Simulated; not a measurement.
Consider the silylene formation by 1,1-elimination: `CN([SiH2]F)[SiH2]Cl` → `CN[SiH2]F` + `[SiH]Cl`.

Program: an electronic-structure code. Geometries: PBE0-D4/def2-TZVP. ΔE: electronic, gas phase. CBS: MP2 limit from def2 TZ/QZ plus the TZ coupled-cluster correction, frozen cores. This one scheme is used for every species. DFT in def2-TZVPP. B3LYP here is the variant with VWN-RPA as its local correlation; programs differ in this. One conformer a species, not always the lowest.

| level | ΔE (kJ/mol) | difference from CCSD(T)/CBS |
| --- | --- | --- |
| PBE-D4 | 248.9 | -14.4 |
| r2SCAN-D4 | 274.3 | 11.0 |
| PBE0-D4 | 264.4 | 1.1 |
| B3LYP-D4 | 252.2 | -11.1 |
| ωB97X-V | 270.0 | 6.7 |
| ωB97M-V | 254.4 | -8.9 |
| B2PLYP | 250.1 | -13.2 |
| PBE | 234.8 | -28.5 |
| r2SCAN | 270.3 | 7.0 |
| PBE0 | 251.9 | -11.4 |
| B3LYP | 229.6 | -33.7 |
| HF/def2-TZVPP | 246.0 | -17.3 |
| MP2/def2-TZVPP | 279.9 | 16.6 |
| SCS-MP2/def2-TZVPP | 267.6 | 4.3 |
| CCSD/def2-TZVPP | 255.1 | -8.2 |
| CCSD(T)/def2-TZVPP | 258.6 | -4.7 |
| HF/def2-QZVPP | 247.1 | -16.2 |
| MP2/def2-QZVPP | 283.0 | 19.7 |
| SCS-MP2/def2-QZVPP | 271.0 | 7.7 |
| HF/CBS(def2) | 247.3 | -16.0 |
| MP2/CBS(def2) | 284.6 | 21.3 |
| CCSD/CBS(def2) | 259.9 | -3.4 |
| CCSD(T)/CBS | 263.3 | 0 |

Largest T1 diagnostic among the species: 0.013.

In def2-TZVPP, CCSD(T) changes the Hartree–Fock value by +12.6 kJ/mol (the triples alone add +3.4 kJ/mol) and MP2 changes it by +33.9 kJ/mol. From PBE to PBE0 (25 % exact exchange), in def2-TZVPP and without D4, ΔE moves by +17.1 kJ/mol.

CCSD(T)/CBS has its own doubt, a few kJ/mol and more with outer-core shells, so smaller differences from it don't rank the levels.

Wall times of runs on species here (3 to 13 atoms): PBE-D4/def2-TZVPP single point (3 runs), 1.2 to 6 s each on 2 threads, plus one NVIDIA H100 GPU for one of the runs; PBE0-D4/def2-TZVP vibrational analysis (2 runs), 11 s to 3.2 min each on 2 threads. The processor was AMD EPYC 7R13 (where recorded). Some hosts and some GPUs were shared, and the program was a development build.
